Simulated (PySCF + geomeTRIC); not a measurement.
Computed with TPSS-D3(BJ)/def2-SVP (PySCF + geomeTRIC). fastk is a local helper that only speeds up exchange builds. No frequencies were computed at this level; a stability line speaks of the orbitals, not of the geometry.

```python
import json, numpy as np
from pyscf import gto, dft
from fastk import lowrank_exchange
atoms = """
Y      0.715746    -0.456613    -0.178538
F     -0.085001    -0.812369     1.553932
O      0.905172     1.459273     0.072175
H      0.708768     1.658479     1.003872
O     -0.555674    -0.618126    -1.654492
H     -0.474306    -0.005501    -2.400137
"""
def scf(charge, spin, dm0=None):
    mol = gto.M(atom=atoms, basis='def2-svp', ecp={'Y': 'def2-svp'}, charge=charge, spin=spin, verbose=3, max_memory=4172)
    mf = dft.KS(mol, xc='tpss').density_fit(auxbasis="def2-universal-jkfit")
    mf.disp = 'd3bj'
    mf.grids.level = 3
    mf.conv_tol = 1e-8
    mf.max_cycle = 120
    mf.level_shift = 0.25
    mf.kernel(dm0)
    if not mf.converged:
        mf = mf.newton().run(mf.mo_coeff, mf.mo_occ).undo_soscf()
    return mf
mf = scf(0, 0)
from pyscf.geomopt.geometric_solver import kernel as optimize
path = []
done, mol = optimize(mf, maxsteps=120, assert_convergence=False, callback=lambda env: path.append((env["energy"], bool(env["g_scanner"].converged))))
res = dict(converged=bool(done and path[-1][1]), energy=path[-1][0], path=[e for e, c in path], xyz=mol.atom_coords(unit="Angstrom").tolist(), nao=mol.nao)
json.dump(res, open("result.json", "w"))
```

Output:

```
converged SCF energy = -289.819862596564
Geometry optimization cycle 1
converged SCF energy = -289.819862596054
cycle 1: E = -289.819862596  dE = -289.82  norm(grad) = 0.0924624
Geometry optimization cycle 2
converged SCF energy = -289.833890900866
cycle 2: E = -289.833890901  dE = -0.0140283  norm(grad) = 0.0271305
Geometry optimization cycle 3
converged SCF energy = -289.837141415552
cycle 3: E = -289.837141416  dE = -0.00325051  norm(grad) = 0.0200116
Geometry optimization cycle 4
converged SCF energy = -289.842546544044
cycle 4: E = -289.842546544  dE = -0.00540513  norm(grad) = 0.0243728
Geometry optimization cycle 5
converged SCF energy = -289.845488617573
cycle 5: E = -289.845488618  dE = -0.00294207  norm(grad) = 0.0226674
Geometry optimization cycle 6
converged SCF energy = -289.848949913798
cycle 6: E = -289.848949914  dE = -0.0034613  norm(grad) = 0.0189334
Geometry optimization cycle 7
converged SCF energy = -289.851435625414
cycle 7: E = -289.851435625  dE = -0.00248571  norm(grad) = 0.0232232
Geometry optimization cycle 8
converged SCF energy = -289.85240067683
cycle 8: E = -289.852400677  dE = -0.000965051  norm(grad) = 0.0111798
Geometry optimization cycle 9
converged SCF energy = -289.852885015519
cycle 9: E = -289.852885016  dE = -0.000484339  norm(grad) = 0.00734287
Geometry optimization cycle 10
converged SCF energy = -289.853239178365
cycle 10: E = -289.853239178  dE = -0.000354163  norm(grad) = 0.0135131
Geometry optimization cycle 11
converged SCF energy = -289.853588919911
cycle 11: E = -289.85358892  dE = -0.000349742  norm(grad) = 0.00782169
Geometry optimization cycle 12
converged SCF energy = -289.853760306148
cycle 12: E = -289.853760306  dE = -0.000171386  norm(grad) = 0.00254846
Geometry optimization cycle 13
converged SCF energy = -289.853842847318
cycle 13: E = -289.853842847  dE = -8.25412e-05  norm(grad) = 0.00118915
Geometry optimization cycle 14
converged SCF energy = -289.853851226485
cycle 14: E = -289.853851226  dE = -8.37917e-06  norm(grad) = 0.000834311
Geometry optimization cycle 15
converged SCF energy = -289.853861900228
cycle 15: E = -289.8538619  dE = -1.06737e-05  norm(grad) = 0.00097041
Geometry optimization cycle 16
converged SCF energy = -289.853867107374
cycle 16: E = -289.853867107  dE = -5.20715e-06  norm(grad) = 0.000997067
Geometry optimization cycle 17
converged SCF energy = -289.85387285589
cycle 17: E = -289.853872856  dE = -5.74852e-06  norm(grad) = 0.000741512
Geometry optimization cycle 18
converged SCF energy = -289.853877579525
cycle 18: E = -289.85387758  dE = -4.72364e-06  norm(grad) = 0.000628175
Geometry optimization cycle 19
converged SCF energy = -289.853882938495
cycle 19: E = -289.853882938  dE = -5.35897e-06  norm(grad) = 0.000866758
Geometry optimization cycle 20
converged SCF energy = -289.853886450557
cycle 20: E = -289.853886451  dE = -3.51206e-06  norm(grad) = 0.00102325
Geometry optimization cycle 21
converged SCF energy = -289.853884207282
cycle 21: E = -289.853884207  dE = 2.24327e-06  norm(grad) = 0.000851448
Geometry optimization cycle 22
converged SCF energy = -289.853882649079
cycle 22: E = -289.853882649  dE = 1.5582e-06  norm(grad) = 0.000564733
Geometry optimization cycle 23
converged SCF energy = -289.853883801059
cycle 23: E = -289.853883801  dE = -1.15198e-06  norm(grad) = 0.000519216
Geometry optimization cycle 24
converged SCF energy = -289.853885039596
cycle 24: E = -289.85388504  dE = -1.23854e-06  norm(grad) = 0.000419893
Geometry optimization cycle 25
converged SCF energy = -289.853886813379
cycle 25: E = -289.853886813  dE = -1.77378e-06  norm(grad) = 0.00030082
Geometry optimization cycle 26
converged SCF energy = -289.853888905588
cycle 26: E = -289.853888906  dE = -2.09221e-06  norm(grad) = 0.000226134
Geometry optimization cycle 27
converged SCF energy = -289.85389053127
cycle 27: E = -289.853890531  dE = -1.62568e-06  norm(grad) = 0.000184524
Geometry optimization cycle 28
converged SCF energy = -289.853891450898
cycle 28: E = -289.853891451  dE = -9.19628e-07  norm(grad) = 0.000202165
Geometry optimization cycle 29
converged SCF energy = -289.853891856205
cycle 29: E = -289.853891856  dE = -4.05307e-07  norm(grad) = 0.000210712
<class 'geometric.internal.Distance'> : 7
<class 'geometric.internal.Angle'> : 13
<class 'geometric.internal.OutOfPlane'> : 1
<class 'geometric.internal.Dihedral'> : 12
<class 'geometric.internal.TranslationX'> : 1
<class 'geometric.internal.TranslationY'> : 1
<class 'geometric.internal.TranslationZ'> : 1
<class 'geometric.internal.RotationA'> : 1
<class 'geometric.internal.RotationB'> : 1
<class 'geometric.internal.RotationC'> : 1
Step    0 : Gradient = 3.775e-02/5.276e-02 (rms/max) Energy = -289.8198625961
Step    1 : Displace = 1.002e-01/1.439e-01 (rms/max) Trust = 1.000e-01 (=) Grad = 1.108e-02/1.670e-02 (rms/max) E (change) = -289.8338909009 (-1.403e-02) Quality = 0.754
Step    2 : Displace = 6.329e-02/1.013e-01 (rms/max) Trust = 1.414e-01 (+) Grad = 8.170e-03/1.106e-02 (rms/max) E (change) = -289.8371414156 (-3.251e-03) Quality = 1.655
Step    3 : Displace = 1.652e-01/2.502e-01 (rms/max) Trust = 2.000e-01 (+) Grad = 9.950e-03/1.347e-02 (rms/max) E (change) = -289.8425465440 (-5.405e-03) Quality = 1.332
Step    4 : Displace = 1.152e-01/1.722e-01 (rms/max) Trust = 2.828e-01 (+) Grad = 9.254e-03/1.336e-02 (rms/max) E (change) = -289.8454886176 (-2.942e-03) Quality = 1.594
Step    5 : Displace = 1.624e-01/2.352e-01 (rms/max) Trust = 3.000e-01 (+) Grad = 7.730e-03/1.162e-02 (rms/max) E (change) = -289.8489499138 (-3.461e-03) Quality = 1.480
Step    6 : Displace = 1.931e-01/2.333e-01 (rms/max) Trust = 3.000e-01 (=) Grad = 9.481e-03/1.693e-02 (rms/max) E (change) = -289.8514356254 (-2.486e-03) Quality = 1.197
Step    7 : Displace = 2.260e-02/3.405e-02 (rms/max) Trust = 3.000e-01 (=) Grad = 4.564e-03/6.367e-03 (rms/max) E (change) = -289.8524006768 (-9.651e-04) Quality = 1.356
Step    8 : Displace = 7.184e-02/9.368e-02 (rms/max) Trust = 3.000e-01 (=) Grad = 2.998e-03/4.251e-03 (rms/max) E (change) = -289.8528850155 (-4.843e-04) Quality = 1.034
Step    9 : Displace = 4.203e-02/6.962e-02 (rms/max) Trust = 3.000e-01 (=) Grad = 5.517e-03/9.057e-03 (rms/max) E (change) = -289.8532391784 (-3.542e-04) Quality = 0.840
Step   10 : Displace = 2.873e-02/3.354e-02 (rms/max) Trust = 3.000e-01 (=) Grad = 3.193e-03/4.352e-03 (rms/max) E (change) = -289.8535889199 (-3.497e-04) Quality = -0.000
Step   11 : Displace = 1.390e-02/2.449e-02 (rms/max) Trust = 1.437e-02 (-) Grad = 1.040e-03/1.591e-03 (rms/max) E (change) = -289.8537603061 (-1.714e-04) Quality = 1.058
Step   12 : Displace = 1.865e-02/3.613e-02 (rms/max) Trust = 2.032e-02 (+) Grad = 4.855e-04/7.375e-04 (rms/max) E (change) = -289.8538428473 (-8.254e-05) Quality = 1.011
Step   13 : Displace = 5.531e-03/9.088e-03 (rms/max) Trust = 2.873e-02 (+) Grad = 3.406e-04/5.312e-04 (rms/max) E (change) = -289.8538512265 (-8.379e-06) Quality = 1.064
Step   14 : Displace = 1.068e-02/1.307e-02 (rms/max) Trust = 4.064e-02 (+) Grad = 3.962e-04/5.063e-04 (rms/max) E (change) = -289.8538619002 (-1.067e-05) Quality = 0.694
Step   15 : Displace = 6.910e-03/1.086e-02 (rms/max) Trust = 4.064e-02 (=) Grad = 4.071e-04/6.533e-04 (rms/max) E (change) = -289.8538671074 (-5.207e-06) Quality = 0.612
Step   16 : Displace = 7.749e-03/1.307e-02 (rms/max) Trust = 4.064e-02 (=) Grad = 3.027e-04/4.192e-04 (rms/max) E (change) = -289.8538728559 (-5.749e-06) Quality = 0.572
Step   17 : Displace = 3.782e-03/5.154e-03 (rms/max) Trust = 4.064e-02 (=) Grad = 2.565e-04/3.592e-04 (rms/max) E (change) = -289.8538775795 (-4.724e-06) Quality = 0.756
Step   18 : Displace = 3.610e-03/5.137e-03 (rms/max) Trust = 5.747e-02 (+) Grad = 3.539e-04/5.261e-04 (rms/max) E (change) = -289.8538829385 (-5.359e-06) Quality = 0.705
Step   19 : Displace = 6.340e-03/8.684e-03 (rms/max) Trust = 5.747e-02 (=) Grad = 4.177e-04/7.057e-04 (rms/max) E (change) = -289.8538864506 (-3.512e-06) Quality = 0.412
Step   20 : Displace = 8.221e-03/1.130e-02 (rms/max) Trust = 5.747e-02 (=) Grad = 3.476e-04/5.578e-04 (rms/max) E (change) = -289.8538842073 (+2.243e-06) Quality = -0.277
Step   21 : Displace = 3.981e-03/5.865e-03 (rms/max) Trust = 4.111e-03 (-) Grad = 2.306e-04/3.780e-04 (rms/max) E (change) = -289.8538826491 (+1.558e-06) Quality = -0.260
Step   22 : Displace = 1.965e-03/3.188e-03 (rms/max) Trust = 1.991e-03 (-) Grad = 2.120e-04/2.602e-04 (rms/max) E (change) = -289.8538838011 (-1.152e-06) Quality = 0.163
Step   23 : Displace = 9.681e-04/1.206e-03 (rms/max) Trust = 9.826e-04 (-) Grad = 1.714e-04/2.144e-04 (rms/max) E (change) = -289.8538850396 (-1.239e-06) Quality = 0.892
Step   24 : Displace = 1.496e-03/1.793e-03 (rms/max) Trust = 1.390e-03 (+) Grad = 1.228e-04/1.711e-04 (rms/max) E (change) = -289.8538868134 (-1.774e-06) Quality = 0.792
Step   25 : Displace = 1.886e-03/2.353e-03 (rms/max) Trust = 1.965e-03 (+) Grad = 9.232e-05/1.246e-04 (rms/max) E (change) = -289.8538889056 (-2.092e-06) Quality = 0.540
Step   26 : Displace = 1.916e-03/2.533e-03 (rms/max) Trust = 1.965e-03 (=) Grad = 7.533e-05/1.101e-04 (rms/max) E (change) = -289.8538905313 (-1.626e-06) Quality = 0.290
Step   27 : Displace = 1.961e-03/2.680e-03 (rms/max) Trust = 1.965e-03 (=) Grad = 8.253e-05/1.265e-04 (rms/max) E (change) = -289.8538914509 (-9.196e-07) Quality = 0.130
Step   28 : Displace = 1.037e-03/1.548e-03 (rms/max) Trust = 9.807e-04 (-) Grad = 8.602e-05/1.450e-04 (rms/max) E (change) = -289.8538918562 (-4.053e-07) Quality = 0.105
Converged! =D
```

Cost: around 5 core-minutes (rough).
